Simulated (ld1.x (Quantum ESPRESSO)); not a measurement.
Configuration tests for Yb (Z = 70) (TM)

Yb (Z = 70), norm-conserving Troullier–Martins (Kleinman–Bylander form), made with ld1.x (Quantum ESPRESSO) 7.5 (PBE, scalar-relativistic). Core [Kr] 4d10, reference 4f13 5s2 5p6 5d1 6s2 6p0. Waves: 5s (bound): rc 1.90 bohr; 5d (bound): rc 2.80 bohr; 4f (bound): rc 0.75 bohr; 5p (bound): rc 1.95 bohr. Local part: the p channel. Core correction: a·sin(br)/r model core inside 0.50 bohr.

Occupied shells without a wave of their own: 6s. They enter only through the test configuration that unscreens the potential, and ld1.x also counts them in the model core charge.

Energies are relative to the spin-unpolarised reference configuration 4f13 5s2 5p6 5d1 6s2 6p0; without spin polarisation the order of configurations can differ from experiment. Not all tests gave a result: 4 of 7 tests not solved or not reliable. Left out of the table: 4f14 5s2 5p6 5d0 6s2 6p0 (solver errors, printed error -6354 eV); 4f14 5s2 5p6 5d0 6s0 6p0 (solver errors, printed error -813 meV); 4f13 5s2 5p6 5d0 6s2 6p0 (solver errors, printed error -52 meV); 4f14 5s1 5p6 5d0 6s2 6p0 (solver errors, printed error -208 meV).

ld1.x takes every shell without a wave as core, so the model core holds the 6s electrons as well and exchange and correlation see them twice. This cancels in the reference configuration, but the file is broken for other ones, and its errors say nothing about a proper core correction.

```tsv
valence configuration	charge	ΔE all-electron (eV)	error AE − PS (meV)
4f14 5s2 5p6 5d0 6s1 6p0	+1	1.492	-382
4f14 5s2 5p6 5d0 6s0 6p2	0	1.002	-228
4f13 5s2 5p6 5d1 6s1 6p0	+1	7.255	-76
```

Levels in the configuration 4f13 5s2 5p6 5d1 6s1 6p0:

```json
{"level": "4f", "all-electron (eV)": "-16.273", "pseudo (eV)": "-16.396"}
{"level": "5s", "all-electron (eV)": "-66.008", "pseudo (eV)": "-66.109"}
{"level": "5p", "all-electron (eV)": "-37.689", "pseudo (eV)": "-37.778"}
{"level": "5d", "all-electron (eV)": "-7.955", "pseudo (eV)": "-8.109"}
{"level": "6s", "all-electron (eV)": "-10.071", "pseudo (eV)": "-10.275"}
```

These tests converged, but a pseudo level misses the all-electron one widely, so the file describes the atom poorly there or has found another state: 4f14 5s2 5p6 5d0 6s1 6p0: empty 6p by 3.5 eV.

A Bessel basis up to 400 Ry misses an occupied level by 0.09 Ry, so cutoffs and ghosts were not judged.

The calculation behind this needed 3.7 s (wall time) on one thread (processor not recorded).
